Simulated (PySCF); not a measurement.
CN, charge +1, singlet, at a GFN2-xTB geometry (a state made from the parent by changing its charge).

Input for PySCF:
```python
from pyscf import gto, scf, dft, solvent

mol = gto.M(
    atom='''
C    -0.00000000   -0.00000000   -0.59337256
N     0.00000000    0.00000000    0.50860505
''',
    basis='cc-pvdz',
    charge=1,
    verbose=4,
)

mf = dft.RKS(mol)
mf.xc = 'm062x'
mf = mf.PCM()
mf.with_solvent.method = 'IEF-PCM'
mf.with_solvent.eps = 4.7113
mf.with_solvent.lebedev_order = 11
mf.kernel()
```

What does this run give for the Mulliken (on the basis functions themselves) charges in atom order?


```yaml
Mulliken (on the basis functions themselves) charges in atom order: C1 0.66, N2 0.34
```
